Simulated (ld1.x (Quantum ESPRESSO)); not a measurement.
Values are calculated unless marked as measured or tabulated.
# Hardness and transferability of assorted potentials

Generated with ld1.x 7.5 (TM, RRKJ, ultrasoft, PAW), atompaw 4.2 or ONCVPSP 4.0.1. The cutoff is in Ry: for ld1.x and atompaw files where the sum of valence levels is converged to 10 mRy in a Bessel basis, for ONCV files where the hardest occupied wave has 1 mHa per electron of residual kinetic energy. The error is the largest all-electron minus pseudo excitation energy over each file’s own test configurations (ionisations up to +4, promotions, holes and added fractions of an electron), all of which were solved. The labels leave out finer settings (local radius, basis sizes, second energies), which also bear on the numbers. Spin-polarised tests are not counted. The rows are a selection from randomly drawn settings: files with unsolved tests, undetermined cutoffs or missed reference levels are left out.

A true bound ghost makes a file unfit for plane-wave use even where its test errors are small: the radial tests pick states by their node count and pass the ghost by.

```csv
element,potential,cutoff (Ry),largest error (meV),bound ghosts
Li,"PAW, BLYP, scalar-relativistic, rc 1.10/4.50/4.80 (spd), local smoothed, core correction no, reference 1s2 2s1 2p0",45,-33,none
B,"RRKJ, LDA (PZ), scalar-relativistic, rc 1.20/3.05 (sp), local p, core correction yes, reference 2s2 2p0.75",30,+236,none
K,"TM, LDA (PZ), scalar-relativistic, rc 2.90/3.35/3.25 (spd), local s, core correction yes, reference 4s1 4p0",6,-6.2,none
Sr,"RRKJ, LDA (PZ), scalar-relativistic, rc 2.90/4.20/3.35 (spd), local s, core correction no, reference 4d1 5s1 5p0",10,+234,none
Ir,"PAW, LDA (PZ), scalar-relativistic, rc 2.65/4.60/2.70 (spd), local smoothed, core correction yes, reference 5d8 6s1 6p0",15,+51,none
U,"TM semilocal, LDA (PZ), scalar-relativistic, rc 3.45/4.15/3.10/1.75 (spdf), local p, core correction no, reference 5f3 6d1 7s0 7p0",90,+228,none
```

**Question.** Fill in the row for Mo: TM, PBE, scalar-relativistic, rc 1.70/2.10/2.30 (spd), local smoothed, core correction yes, reference 4s2 4p6 4d6 5s0 5p0.

**Answer.** cutoff 40 Ry, largest error +316 meV, bound ghosts: none.

**Question.** Fill in the row for At: TM, PBE, fully relativistic, rc 1.35/2.40/2.55 (spd), local s, core correction yes, reference 6s2 6p5.

**Answer.** cutoff 100 Ry, largest error -247 meV, bound ghosts: p1/2.

**Question.** Fill in the row for Mo: TM, BLYP, scalar-relativistic, rc 2.35/2.90/2.45 (spd), local p, core correction yes, reference 4d4 5s0 5p0.

**Answer.** cutoff 35 Ry, largest error -422 meV, bound ghosts: none.

Cost: 9 timed runs behind this took 0.94 to 3.2 s of wall time each (median 1.8 s), on one thread (processor not recorded).
